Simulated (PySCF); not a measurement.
PySCF was given this input:
```python
from pyscf import gto, scf, solvent

mol = gto.Mole()
mol.atom = '''
    C    -0.073882    1.119810    0.010353
    S    -0.041344   -0.650098   -0.006703
    H     1.309198   -0.804870    0.002888
    H    -1.108580    1.459369    0.005168
    H     0.444890    1.505535    0.894568
    H     0.459297    1.522683   -0.857495
'''
mol.basis = 'def2-svp'
mol.charge = 1
mol.spin = 1
mol.verbose = 3
mol.build()

mf = scf.UHF(mol)
mf = mf.PCM()
mf.with_solvent.method = 'IEF-PCM'
mf.with_solvent.eps = 7.4257
mf.with_solvent.lebedev_order = 41
mf.kernel()
```

### Question
Give the total energy at the level PySCF with HF/def2-SVP, IEF-PCM(tetrahydrofuran).

### Answer
-437.3546 Eh

### Question
What Mulliken (on the basis functions themselves) charges in atom order does HF/def2-SVP, IEF-PCM(tetrahydrofuran) give?

### Answer
C1 -0.20, S2 0.50, H3 0.21, H4 0.16, H5 0.17, H6 0.17

### Question
Give the HOMO energy at the level HF/def2-SVP, IEF-PCM(tetrahydrofuran).

### Answer
-14.77 eV

### Question
Estimate the number of basis functions that HF/def2-SVP, IEF-PCM(tetrahydrofuran) returns for this input.

### Answer
52

### Question
What nuclear repulsion energy does HF/def2-SVP, IEF-PCM(tetrahydrofuran) give?

### Answer
57.1107 Eh

### Question
What is the computed <S^2> (HF/def2-SVP, IEF-PCM(tetrahydrofuran))?

### Answer
0.762

These values belong to the state on which the SCF converged, which isn't shown to be the lowest.
